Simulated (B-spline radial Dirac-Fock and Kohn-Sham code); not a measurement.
Scattering functions of Mt⁹¹⁺

System: the Mt⁹¹⁺ ion in the configuration [Ne] 3s2 3p6 (predicted ground configuration).

Calculated with a radial B-spline solver, using Dirac-Fock orbitals of the configuration average with a finite nucleus. f₀ is the Fourier transform of the spherical electron density, S the Waller-Hartree incoherent function, and s = sin θ/λ. The electron scattering factor follows from the Mott-Bethe formula f_e = 0.023934 Å⁻¹·(Z − f₀)/s².

| s (Å⁻¹) | f₀ | S | f_e (Å) |
| --- | --- | --- | --- |
| 0 | 18.000 | 0.000 | – |
| 0.05 | 17.998 | 0.003 | 871.221 |
| 0.1 | 17.990 | 0.011 | 217.823 |
| 0.15 | 17.978 | 0.025 | 96.823 |
| 0.2 | 17.961 | 0.045 | 54.473 |
| 0.25 | 17.939 | 0.070 | 34.871 |
| 0.3 | 17.913 | 0.101 | 24.223 |
| 0.35 | 17.882 | 0.137 | 17.803 |
| 0.4 | 17.846 | 0.179 | 13.636 |
| 0.45 | 17.805 | 0.225 | 10.779 |
| 0.5 | 17.760 | 0.277 | 8.735 |
| 0.6 | 17.656 | 0.395 | 6.073 |
| 0.7 | 17.534 | 0.533 | 4.468 |
| 0.8 | 17.395 | 0.688 | 3.426 |
| 0.9 | 17.240 | 0.860 | 2.711 |
| 1 | 17.070 | 1.046 | 2.200 |
| 1.1 | 16.885 | 1.246 | 1.822 |
| 1.2 | 16.686 | 1.458 | 1.534 |
| 1.4 | 16.250 | 1.912 | 1.133 |
| 1.6 | 15.772 | 2.396 | 0.872 |
| 1.8 | 15.259 | 2.898 | 0.692 |
| 2 | 14.720 | 3.410 | 0.564 |
| 2.5 | 13.314 | 4.675 | 0.366 |
| 3 | 11.920 | 5.864 | 0.258 |
| 3.5 | 10.629 | 6.941 | 0.192 |
| 4 | 9.499 | 7.904 | 0.149 |
| 5 | 7.779 | 9.498 | 0.097 |
| 6 | 6.671 | 10.706 | 0.068 |

f₀ starts at the number of electrons, 18, and has fallen to half at s ≈ 4.29 Å⁻¹. The sum of ⟨r²⟩ over the electrons is 0.1318 bohr². For an ion f_e diverges as s goes to zero, because of the net charge.
